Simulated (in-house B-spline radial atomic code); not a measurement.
Results of a calculation; reference values are marked as such.
## Extrapolating the RPA correlation energy in partial waves: the polonium ion Po⁶⁺

All-electron RPA on PBE orbitals from an all-electron radial atomic-structure program (B-spline basis), scalar-relativistic (spin-free one-electron X2C), finite nucleus, configuration [Xe] 4f14 5d10. Without the two-electron picture change, the correlation of inner shells comes somewhat too large for so heavy an element. With empty states up to angular momentum L the sums are:

| L | E_c(L) (hartree) |
| --- | --- |
| 5 | -6.107456 |
| 6 | -6.507871 |
| 7 | -6.725935 |
| 8 | -6.850205 |
| 9 | -6.923811 |

For large l each further wave adds A/(l + 1/2)⁴, because the basis must build the cusp where two electrons meet.

**Question.** Estimate the limit from L = 8 and L = 9.

**Answer.** Wave 9 adds -0.073606, against a sum of (l + 1/2)⁻⁴ of 1.22774e-04, so A = -599.53. The sum over l > 9 is ζ(4, 10.5) = 3.3168e-04, close to 1/(3 × 10³) = 3.3333e-04. The tail is -0.198851 and the limit -7.12266 hartree.

**Question.** How good is the estimate?

**Answer.** A run to L = 11 sums to -6.99865 and extrapolates to -7.09702 hartree, 10.54 millihartree from the run before, so it has not settled and is itself too deep. The estimate differs from that by -25.64 millihartree, while the bare sum at L = 9 misses 173.2 millihartree (2.4 %).

Timing: 7 timed runs behind this took 4.8 to 8.8 s of wall time each (median 6.7 s), on one thread (processor not recorded).
